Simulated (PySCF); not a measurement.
# A survey of ³³S NMR shifts

PySCF calculation with PBE0/pcSseg-1 with gauge-including orbitals and PBE0-D3(BJ)/def2-SVP structure; relativity neglected, one averaged value for each set of equivalent atoms, one conformer, in vacuum.

Shieldings were converted by a linear fit to measured shifts: ³³S: δ = 146.46 − 0.919σ (rms 31.5 ppm, 23 shifts vs sulfate, solution or neat liquid). Occasional misses reach two or three times the rms, and more in compound classes unlike the fitted ones.

Question: Give the ³³S shifts of `CC(C)C1=CC[P@](C)(=S)C1`, `C=C[P@](=S)(/C=C\C)C(C)C`.

Answer: 
```
                compound         environment  δ (ppm)
 CC(C)C1=CC[P@](C)(=S)C1  sulfur bonded to P     -514
C=C[P@](=S)(/C=C\C)C(C)C  sulfur bonded to P     -599
```

Question: Match the shifts -304, -522, -570, -612 ppm to `CP1(=S)CC=CC1`, `C=CP1(=CC)CCSCC1`, `C=C[P@](C)(=S)C1CCCC1`, `C=CC1=C(C)C=C(F)[P@H]1=S`.

Answer: -304: C=CP1(=CC)CCSCC1 (sulfide sulfur); -522: CP1(=S)CC=CC1 (sulfur bonded to P); -570: C=CC1=C(C)C=C(F)[P@H]1=S (sulfur bonded to P); -612: C=C[P@](C)(=S)C1CCCC1 (sulfur bonded to P).

Time and hardware: 6 timed runs behind this (PBE0/pcSseg-1 NMR shielding; inputs of 16 to 25 atoms) took 18 s to 2.8 min of wall time each (median 70 s), on one thread of various Arm Neoverse and Intel Xeon processors. The hosts were shared with other jobs.
